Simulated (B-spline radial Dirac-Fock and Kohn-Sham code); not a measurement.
Elastic and transport cross sections of astatine for positrons

The computed values come from an atomic code on a B-spline grid: relativistic (Dirac) partial waves in the static field of the Dirac-Fock atom, without polarisation or absorption potentials. Below a few hundred eV the neglected polarisation potential matters, most of all at small angles. σ_tr1 and σ_tr2 weight the cross section with 1 − P₁ and 1 − P₂ of cos θ; "backward" is the share scattered beyond 90°.

| energy (eV) | σ (a₀²) | σ_tr1 (a₀²) | σ_tr2 (a₀²) | σ/σ_tr1 | backward (%) |
| --- | --- | --- | --- | --- | --- |
| 101 | 23.7 | 5.47 | 9.18 | 4.33 | 6.8 |
| 107 | 23.3 | 5.27 | 8.86 | 4.43 | 6.6 |
| 162 | 20.6 | 3.96 | 6.81 | 5.21 | 5.4 |
| 270 | 17.5 | 2.73 | 4.80 | 6.41 | 4.2 |
| 299 | 16.9 | 2.53 | 4.46 | 6.68 | 4.0 |
| 440 | 14.7 | 1.87 | 3.36 | 7.83 | 3.3 |
| 469 | 14.3 | 1.78 | 3.20 | 8.04 | 3.2 |
| 529 | 13.7 | 1.62 | 2.93 | 8.46 | 3.0 |
| 785 | 11.7 | 1.16 | 2.15 | 10.1 | 2.4 |
| 828 | 11.5 | 1.11 | 2.06 | 10.3 | 2.4 |
| 2230 | 7.45 | 0.447 | 0.869 | 16.7 | 1.3 |
| 7070 | 4.17 | 0.135 | 0.280 | 30.9 | 0.59 |
| 14000 | 2.85 | 0.0599 | 0.130 | 47.6 | 0.33 |
| 14900 | ? | ? | ? | ? | ? |
| 30200 | 1.82 | 0.0219 | 0.0503 | 82.9 | 0.15 |
| 71300 | 1.08 | 0.00640 | 0.0156 | 169 | 0.058 |

Q: Fill in the row for 14.9 keV.

A: σ = 2.75 a₀², σ_tr1 = 0.0554 a₀², σ_tr2 = 0.121 a₀², σ/σ_tr1 = 49.7, backward 0.31 %. The ratio σ/σ_tr1 is roughly the number of elastic collisions that randomise the direction.
